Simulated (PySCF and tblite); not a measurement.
The numbers below are computed, except where a source is named.
**Barrier and rate of a rearrangement**

System: C6H8N2, numbered as in [cH:1]1[n:2][nH:3][cH:4][c:5]1[CH:6]1[CH2:7][CH2:8]1.

Motion: shift of H on N3 from N3 to N2. Level: PBE0/pcSseg-1 + D3(BJ), IEF-PCM acetonitrile on PBE0-D3(BJ)/def2-SVP stationary points, with GFN2-xTB thermal terms. Rate constants are transition-state-theory values, counting equivalent paths, without tunnelling. (PySCF 2.14 with density fitting, tblite 0.8.)

| point | symmetry | E(GFN2) kcal/mol | E(DFT) kcal/mol | ZPE change kcal/mol | lowest mode cm⁻¹ | dipole D |
| --- | --- | --- | --- | --- | --- | --- |
| start | Cs | 0.0 | 0.0 | 0.00 | 58 | 3.17 |
| saddle | C1 | 45.7 | 51.1 | -4.04 | 1577i | 3.80 |
| end | Cs | -0.1 | -0.2 | 0.01 | 63 | 3.15 |

* Electronic barrier: 51.1 kcal/mol
* Barrier with zero-point energy: 47.1 kcal/mol
* ΔH‡ (298 K): 47.1 kcal/mol
* ΔS‡ (298 K, symmetry apart): -0.2 cal/(mol K)
* Paths: 2 equivalent paths
* End point: a different minimum
* Cost: 4.8 min on 1 thread of Arm Neoverse V1, shared host (rough), peak memory 0.92 GiB, launched as `OMP_NUM_THREADS=1 python ens_run.py task.json out`

```tsv
T/K	ΔG‡ kcal/mol	k s⁻¹	ΔG kcal/mol	k back s⁻¹
400	47.1	2.9×10⁻¹³	-0.2	2.3×10⁻¹³
```

ΔG and ΔG‡ leave out symmetry numbers and mirror images; rates count paths: 2 out, 2 back.

Tunnelling of the moving H, left out here, will speed the real process. In real samples such hydrogens mostly exchange between molecules or through solvent, far faster than by this path.
